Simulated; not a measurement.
Two isomers of C2H6N2Si: A = `C/N=C1\N[SiH2]1`, B = `NC1=C[SiH]1N`.

Gas-phase electronic energies from the program, PBE0-D4/def2-TZVP geometries. CCSD(T)/CBS adds triple-zeta CCSD(T) − MP2 to the extrapolated MP2 energy (def2 sets, frozen cores). Functionals use def2-TZVPP. B3LYP here is the variant with VWN-RPA as its local correlation; programs differ in this. Each species was taken in one conformer, which may not be the lowest.

Which isomer does CCSD(T)/CBS put lower? Give the gap. (Estimate.)

Computed: B, by 110.7 kJ/mol.

Give E(B) − E(A) in kJ/mol with CCSD/def2-TZVPP, ωB97M-V, B3LYP, PBE0-D4, r2SCAN-D4, B2PLYP, MP2/def2-TZVPP. (An estimate is asked.)

The calculation gave: CCSD/def2-TZVPP -107.0, ωB97M-V -111.3, B3LYP -99.1, PBE0-D4 -107.2, r2SCAN-D4 -104.5, B2PLYP -102.5, MP2/def2-TZVPP -110.1. None reverses the order clearly.

Largest T1 diagnostic: 0.014.

From PBE to PBE0 (25 % exact exchange), in def2-TZVPP and without D4, E(B) − E(A) moves by −12.9 kJ/mol. In def2-TZVPP, CCSD(T) changes the Hartree–Fock value by +12.8 kJ/mol (the triples alone add +4.3 kJ/mol) and MP2 changes it by +5.4 kJ/mol.

Wall-clock times of runs on species here (11 atoms): PBE0-D4/def2-TZVPP single point (2 runs), 2.6 to 3.2 s each; CCSD(T)/def2-TZVPP single point (2 runs), 2.1 to 2.4 min each. They ran on 4 threads of Arm Neoverse V1 or Arm Neoverse V2. The hosts were shared with other jobs. The program was a development build.
